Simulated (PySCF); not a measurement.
Choosing a molecule for a target property.

All species are isolated and taken at one optimised geometry, non-relativistic unless stated; the electronic structure was computed with PySCF and density fitting.

Dipoles, sizes and rotational constants follow the conformer. The torsions of the flexible species, by atom-mapped SMILES:
- `[CH3:1][S:2][C:3]1[CH2:4][C@H:5]1[F:6]`: C1–S2–C3–C4 -141°
- `[CH3:1][CH:2][O:3]/[CH:4]=[CH:5]\[C:6]([F:7])=[C:8]([F:9])[F:10]`: C1–C2–O3–C4 180°, C2–O3–C4–C5 180°, C4–C5–C6–F7 0°
- `[CH3:1][Si@@H:2]([SiH3:3])[SiH:4][CH2:5][SiH3:6]`: C1–Si2–Si4–C5 -85°, Si2–Si4–C5–Si6 53°
- `[CH3:1][CH2:2][CH:3][C:4]([NH2:5])=[O:6]`: C1–C2–C3–C4 -145°, C2–C3–C4–N5 -178°, H–N5–C4–C3 -174°, H–N5–C4–C3 -12°
- `[H]/[N:6]=[CH:5]\[CH:4][O:3][CH2:2][CH3:1]`: C1–C2–O3–C4 -79°, C2–O3–C4–C5 173°, O3–C4–C5–N6 179°

Task: Wanted: isotropic g value below 2.0036 (unrestricted B3LYP/pcH-1, mean-field spin–orbit) and smallest rotational constant above 0.6 GHz (GFN2-xTB), at GFN2-xTB geometries. Which candidate meets both?
A. `O(CC)[CH]/C=N\[H]` [radical]
B. `C[Si@@H]([SiH3])[SiH]C[SiH3]` [radical]
C. `C[CH]O/C=C\C(F)=C(F)F` [radical]
D. `[C]1([C@H](F)C1)SC` [radical]
E. `CC[CH]C(N)=O` [radical]

Result: E. Computed values:
| species | isotropic g value | smallest rotational constant |
| --- | --- | --- |
| C[CH]O/C=C\C(F)=C(F)F [radical] | 2.00293 | 0.486 GHz |
| CC[CH]C(N)=O [radical] | 2.00337 | 1.640 GHz |
| O(CC)[CH]/C=N\[H] [radical] | 2.00388 | 1.487 GHz |
| C[Si@@H]([SiH3])[SiH]C[SiH3] [radical] | 2.00402 | 0.747 GHz |
| [C]1([C@H](F)C1)SC [radical] | 2.00513 | 1.713 GHz |

Time and hardware: 5 timed runs behind this (inputs of 12 to 19 atoms) took 35 s to 2.8 min of wall time each (median 43 s), on one thread of various Arm Neoverse and Intel Xeon processors. The hosts were shared, so the times are rough.
